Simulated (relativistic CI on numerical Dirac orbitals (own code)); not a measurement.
# Sensitivity of the levels of Mc XCVIII to α and to the nuclear radius

Calculated at this level of theory: Dirac-Coulomb-Breit CI, orbitals from a KLI potential per configuration, derivatives by finite differences, unscaled Slater integrals, QED left out (own radial code, finite nucleus).

CI space (outside the closed core [Ne]): 3s2 3p6, 3s2 3p5 3d, 3s 3p6 3d, 3s2 3p5 4s, 3p6 3d2, 3p5 3d3, 3p5 3d2 4s. Double excitations out of closed p, d and f shells are left out; levels of such configurations are missing from the list, as are those of other unlisted configurations, and high levels can miss mixing partners.

With x = (α/α₀)² − 1 an excitation energy changes as ω = ω₀ + qx; K = 2q/ω₀ is the relative enhancement. Terms are leading LS components, so labels can repeat. The field-shift factor is F = δν/δ⟨r²⟩ for the transition from the lowest level.

Lowest level 3s2 3p6 1S_0.

```tsv
Level	ω₀ (cm⁻¹)	q (cm⁻¹)	K	F (GHz/fm²)
3s2 3p5 3d 3P°_0	3499051	492100	0.281	1250
3s2 3p5 3d 3P°_1	3678027	491400	0.267	1270
3s2 3p5 3d 3F°_3	3680789	450000	0.245	1260
3s2 3p5 3d 3D°_2	3756325	478800	0.255	1270
3s2 3p5 3d 3F°_4	8377304	5.515e+06	1.32	2930
3s2 3p5 3d 1D°_2	8469333	5.542e+06	1.31	2940
3s2 3p5 3d 3D°_3	8619881	5.547e+06	1.29	2950
3s2 3p5 3d 1P°_1	9034081	5.594e+06	1.24	2940
3s2 3p5 3d 3F°_2	31197180	5.186e+07	3.32	-119000
3s2 3p5 3d 3D°_1	31775658	5.209e+07	3.28	-119000
3s 3p6 3d 3D_1	34846027	5.139e+07	2.95	-485000
3s 3p6 3d 3D_2	34959345	5.142e+07	2.94	-485000
3s2 3p5 3d 3P°_2	36049131	5.704e+07	3.16	-117000
```

At this charge energies of transitions that change n are usually good to better than 1 %, and those within a shell (Δn = 0) to a few per cent.
